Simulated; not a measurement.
All values below come from an electronic-structure code with PBE0-D3(BJ)/def2-SVP // PBE-D3(BJ)/def2-SVP. Gas-phase values, no solvent. One relaxed conformer stands for a flexible species; it need not be the lowest.  In the def2 sets, heavy atoms carry core potentials.

Reference species: football cage [(HSn)11(n-butylSn)O14(OH)6]2+, six-coordinate site (charge +2, multiplicity 1).

```
Item                                       Result
--------------------------------------  ---------
HOMO–LUMO gap                             5.16 eV
HOMO                                    -12.56 eV
LUMO                                     -7.40 eV
vertical electron affinity (Delta-SCF)    6.38 eV
```

After one change: the HOMO–LUMO gap goes up by 0.60 eV; the HOMO decreases by 0.65 eV; the LUMO decreases by 0.05 eV; the vertical electron affinity (Delta-SCF) increases by 0.04 eV.

Question: Name the change that produced these shifts. The new species is one of these.
A. football cage [(HSn)11(vinylSn)O14(OH)6]2+, six-coordinate site
B. football cage [(HSn)11(isopropylSn)O14(OH)6]2+, six-coordinate site
C. football cage [(HSn)11(tert-butylSn)O14(OH)6]2+, six-coordinate site
D. football cage [(HSn)11(methylSn)O14(OH)6]2+, six-coordinate site

Answer: D, football cage [(HSn)11(methylSn)O14(OH)6]2+, six-coordinate site
